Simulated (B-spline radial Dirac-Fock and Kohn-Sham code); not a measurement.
Magnetic form factor of the 4f shell of Md⁴⁸⁺

System: mendelevium as Md⁴⁸⁺, configuration [Kr] 4d10 4f7.

Model: Dirac-Fock orbitals of the configuration average with a finite nucleus. Program: a B-spline atomic structure program. ⟨j_K⟩ is the integral of the 4f radial density with the spherical Bessel function j_K(4πsr), s = sin θ/λ.

Hund's rules give S = 7/2, L = 0, J = 7/2 for 4f7, so g = 2.000, and the dipole approximation is F = ⟨j0⟩ + C₂⟨j2⟩ with C₂ = (2 − g)/g = 0.000.

```
s (Å⁻¹)    ⟨j0⟩    ⟨j2⟩    ⟨j4⟩    ⟨j6⟩  F (dipole)
      0  1.0000  0.0000  0.0000  0.0000      1.0000
   0.05  0.9985  0.0006  0.0000  0.0000      0.9985
    0.1  0.9939  0.0024  0.0000  0.0000      0.9939
   0.15  0.9864  0.0054  0.0000  0.0000      0.9864
    0.2  0.9759  0.0096  0.0000  0.0000      0.9759
   0.25  0.9626  0.0148  0.0001  0.0000      0.9626
    0.3  0.9466  0.0211  0.0002  0.0000      0.9466
   0.35  0.9279  0.0284  0.0003  0.0000      0.9279
    0.4  0.9069  0.0365  0.0005  0.0000      0.9069
   0.45  0.8836  0.0454  0.0009  0.0000      0.8836
    0.5  0.8582  0.0550  0.0013  0.0000      0.8582
    0.6  0.8020  0.0757  0.0025  0.0001      0.8020
    0.7  0.7400  0.0977  0.0045  0.0001      0.7400
    0.8  0.6740  0.1202  0.0072  0.0003      0.6740
    0.9  0.6057  0.1421  0.0109  0.0005      0.6057
      1  0.5369  0.1628  0.0155  0.0009      0.5369
    1.1  0.4690  0.1814  0.0210  0.0015      0.4690
    1.2  0.4034  0.1976  0.0274  0.0023      0.4034
    1.4  0.2831  0.2208  0.0423  0.0049      0.2831
    1.6  0.1819  0.2311  0.0590  0.0089      0.1819
```

Radial moments of the shell: ⟨r²⟩ = 0.08270, ⟨r⁴⟩ = 0.01087, ⟨r⁶⟩ = 0.002088 in powers of bohr.

Values without a named source are computed, but for edge energies of neutral atoms, which are taken from tables.
